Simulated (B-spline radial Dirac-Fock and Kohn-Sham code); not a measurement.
**X-ray scattering factor of Cf⁺**

System: californium as Cf⁺, 1s2 2s2 2p6 3s2 3p6 3d10 4s2 4p6 4d10 4f14 5s2 5p6 5d10 5f9 6s2 6p6 7s2 (an excited configuration).

Method: Dirac-Fock densities. Computed with a B-spline atomic structure program. f₀ is the Fourier transform of the spherical electron density, S the Waller-Hartree incoherent function, and s = sin θ/λ. The electron scattering factor follows from the Mott-Bethe formula f_e = 0.023934 Å⁻¹·(Z − f₀)/s².

```tsv
s (Å⁻¹)	f₀	S	f_e (Å)
0	97.000	0.000	–
0.05	95.633	1.722	22.659
0.1	92.196	5.121	13.892
0.15	87.832	8.519	10.816
0.2	83.195	11.706	8.858
0.25	78.537	14.623	7.453
0.3	74.012	17.340	6.379
0.35	69.749	19.947	5.520
0.4	65.830	22.438	4.812
0.45	62.273	24.781	4.223
0.5	59.059	26.973	3.728
0.6	53.501	31.021	2.958
0.7	48.842	34.763	2.401
0.8	44.857	38.233	1.987
0.9	41.400	41.445	1.672
1	38.370	44.429	1.427
1.1	35.678	47.195	1.233
1.2	33.252	49.724	1.076
1.4	28.988	54.038	0.843
1.6	25.328	57.519	0.679
1.8	22.217	60.476	0.560
2	19.660	63.129	0.469
2.5	15.446	68.971	0.316
3	13.160	73.837	0.226
3.5	11.479	77.646	0.169
4	9.905	80.526	0.132
5	7.253	84.545	0.087
6	5.672	87.311	0.061
```

f₀ starts at the number of electrons, 97, and has fallen to half at s ≈ 0.71 Å⁻¹. The sum of ⟨r²⟩ over the electrons is 77.99 bohr². For an ion f_e diverges as s goes to zero, because of the net charge.
